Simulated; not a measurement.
The numbers below are computed, except where a source is named.
Kinetic energies: the exact non-interacting value of the Kohn-Sham orbitals and orbital-free approximations, as 100 (|E| - |E exact|)/|E exact|, negative where the magnitude is too small. Species: Bh [Rn] 5f14 6d5 7s2; Li [He] 2s1. Code: a radial shooting solver on a logarithmic mesh with Libxc functionals. Model: non-relativistic Kohn-Sham, exchange-only LDA, spin-polarised, spherical densities, point nucleus. Every spin shell is full or empty, so the densities are truly spherical. Functionals are evaluated on that one density, not self-consistently.

functional,Bh,Li
exact (hartree),36715.9,7.19340
Thomas-Fermi,-4.19,-10.33
TF + vW,+27.88,+86.99
TF + vW/9,-0.63,+0.49
TF + vW/5,+2.22,+9.14
LC94,+0.04,+0.27
APBEK,+0.05,+0.23
revAPBEK,+0.17,+1.09
Perdew 92,-0.62,+0.51
Thakkar,-0.85,+0.54
Pearson,-0.75,-4.13
LKT,+14.26,+57.55
Ernzerhof,-0.45,+3.30

Cost: of two timed runs behind this, the shorter took 0.07 s of wall time and the longer 0.35 s, on one thread (processor not recorded).
